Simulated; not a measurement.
La2+, configuration [Xe] 5d1. Method: Dirac Kohn-Sham, LDA (Slater exchange, Perdew-Wang correlation), spin-unpolarised, spherical densities, finite nucleus; open shells fill j = l - 1/2 first; Fermi nuclear charge, rms radius 4.855 fm; computed with a radial shooting solver on a logarithmic mesh with Libxc functionals.

Normalised radial functions P(r) = r R(r) (large component), r in bohr:

r           4d3/2   4f5/2
0.002108   0.0001  0.0000
0.002434   0.0001  0.0000
0.002834   0.0001  0.0000
0.003273   0.0002  0.0000
0.00378    0.0003  0.0000
0.004365   0.0004  0.0000
0.005041   0.0005  0.0000
0.005869   0.0008  0.0000
0.006778   0.0012  0.0000
0.007828   0.0017  0.0000
0.00904    0.0025  0.0000
0.01052    0.0037  0.0000
0.01215    0.0054  0.0000
0.01404    0.0078  0.0000
0.01621    0.0112  0.0001
0.01872    0.0162  0.0001
0.02179    0.0237  0.0002
0.02517    0.0338  0.0004
0.02907    0.0477  0.0007
0.03357    0.0669  0.0011
0.03877    0.0926  0.0018
0.04514    0.1288  0.0030
0.05213    0.1734  0.0049
0.0602     0.2294  0.0079
0.06952    0.2975  0.0124
0.08029    0.3767  0.0194
0.09347    0.4690  0.0305
0.108      0.5583  0.0460
0.1247     0.6392  0.0681
0.144      0.6979  0.0988
0.1663     0.7176  0.1401
0.1936     0.6767  0.1975
0.2236     0.5641  0.2662
0.2582     0.3723  0.3491
0.2982     0.1061  0.4446
0.3444    -0.2147  0.5487
0.4009    -0.5738  0.6608
0.463     -0.8861  0.7601
0.5347    -1.1240  0.8429
0.6175    -1.2525  0.9004
0.7131    -1.2578  0.9264
0.8302    -1.1427  0.9176
0.9588    -0.9528  0.8768
1.107     -0.7275  0.8094
1.279     -0.5071  0.7223
1.489     -0.3120  0.6172
1.719     -0.1768  0.5129
1.986     -0.0892  0.4108
2.293     -0.0396  0.3162
2.648     -0.0152  0.2329
3.083     -0.0046  0.1595
3.561     -0.0012  0.1048
4.112     -0.0003  0.0640
4.749     0.0000  0.0359
5.484     0.0000  0.0182
6.385     0.0000  0.0078
7.374     0.0000  0.0030
8.516     0.0000  0.0010

4d3/2: eigenvalue -118.24 eV, 1 radial node at r = 0.313 bohr, <r> = 0.762 bohr, 90 % of the charge inside 1.15 bohr. 4f5/2 (empty): eigenvalue -17.416 eV, 0 radial nodes, <r> = 1.14 bohr, 90 % of the charge inside 1.97 bohr.

Timing: the run behind this needed 0.17 s on one thread (processor not recorded).
